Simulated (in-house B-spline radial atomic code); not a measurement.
# Group 9, neutral atoms: the gap between the outer s and d levels

Computed with a radial B-spline atomic code at the basis-set limit: non-relativistic Hartree-Fock (point nucleus) and Dirac-Hartree-Fock (finite nucleus), averages of the listed configurations; Dirac values are occupation-weighted means over j unless j is named.

```
ion      configuration  ε(s) NR  ε(s) Dirac  gap NR  gap Dirac  spin-orbit splitting
 Co       [Ar] 3d7 4s2   -7.309      -7.421  -10.46     -9.924                 0.215
 Rh       [Kr] 4d8 5s1   -5.803      -6.208  -6.335     -5.347                 0.446
 Ir  [Xe] 4f14 5d7 6s2    -6.71           ?  -8.426          ?                     ?
 Mt  [Rn] 5f14 6d7 7s2   -6.124      -10.43  -8.906     0.0449                   2.1
```

Energies in eV; the gap is ε(d) - ε(s), and the splitting is ε(l + 1/2) - ε(l - 1/2) of that shell. These are orbital energies, not promotion energies or level intervals; in light atoms the splitting exceeds the observed fine structure.

Question: What are the Dirac values for Ir?

Answer: ε(6s) = -8.146 eV, a gap of -4.593 eV and a 5d splitting of 1.27 eV.

Question: What does the relativistic change of the gap mean for the chemistry?

Answer: In Ir relativity moves the d level up against the s level by 3.83 eV: s is stabilised directly and d destabilised through screening by the contracted s and p shells, which favours s occupation and d participation in bonding.

Cost: 8 timed runs behind this needed 0.06 to 2.5 s of wall time each (median 0.8 s), on one thread (processor not recorded).
